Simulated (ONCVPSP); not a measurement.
# Building the ONCV potential for Ni (PBE, scalar-relativistic).

Input for ONCVPSP 4.0.1:

```
# ATOM AND REFERENCE CONFIGURATION
# atsym  z   nc   nv     iexc    psfile
  Ni 28.00    5    2        4      upf
#
#   n    l    f
    1    0    2.00
    2    0    2.00
    2    1    6.00
    3    0    2.00
    3    1    6.00
    3    2    8.00
    4    0    1.50
#
# PSEUDOPOTENTIAL AND OPTIMIZATION
# lmax
    2
#
#   l,   rc,      ep,       ncon, nbas, qcut
    0    1.45    0.00    4    8    3.50
    1    1.60    0.28    4    7    5.50
    2    1.45    0.00    3    7   12.60
#
# LOCAL POTENTIAL
# lloc, lpopt,  rc(5),   dvloc0
    0    5    1.45    0.00
#
# VANDERBILT-KLEINMAN-BYLANDER PROJECTORs
# l, nproj, debl
    0    0    2.60
    1    2    2.50
    2    2    2.50
#
# MODEL CORE CHARGE
# icmod, fcfact, rcfact
    3    2.50    1.45
#
# LOG DERIVATIVE ANALYSIS
# epsh1, epsh2, depsh
   -2.00    5.00    0.02
#
# OUTPUT GRID
# rlmax, drl
    6.00    0.01
#
# TEST CONFIGURATIONS
# ncnf
    4
# nvcnf
#   n    l    f
    2
    3    2    8.00
    4    0    2.00
#
    2
    3    2    8.00
    4    0    1.00
#
    2
    3    2    8.00
    4    0    0.00
#
    3
    3    2    7.00
    4    0    2.00
    4    1    1.00
#
```

Command:

```bash
oncvpsp.x < Ni.dat > Ni.out
```

The program printed (shortened: citation, most of the input echo, consistency checks and plot data are left out):

```
ONCVPSP  (Optimized Norm-Conservinng Vanderbilt PSeudopotential)
scalar-relativistic version 4.0.1

#   n    l    f        energy (Ha)
    1    0    2.00    -3.0195350E+02
    2    0    2.00    -3.6238986E+01
    2    1    6.00    -3.1199114E+01
    3    0    2.00    -4.2411677E+00
    3    1    6.00    -2.7835382E+00
    3    2    8.00    -4.8517098E-01
    4    0    1.50    -3.4100907E-01

Reference configufation results
  iterations    30
  all-electron total energy (Ha)   -1.52040054D+03

Begin loop to  construct optimized pseudo wave functions
and semi-local pseudopoentials for all angular momenta

Calculating optimized projector #   1

 for l=   0

    Fraction of norm inside rc  0.079589
    Optimizing pswf for qcut=   3.49 a_B^-1,  ecut=   6.09 Ha

optimize: ERROR ps0norm > uunorm, code will stop
```

The run stopped because the continuity conditions at rc already need more norm inside rc than the all-electron wave has, so norm conservation cannot be met.

The run took about 0.44 s on one core of a shared server CPU.
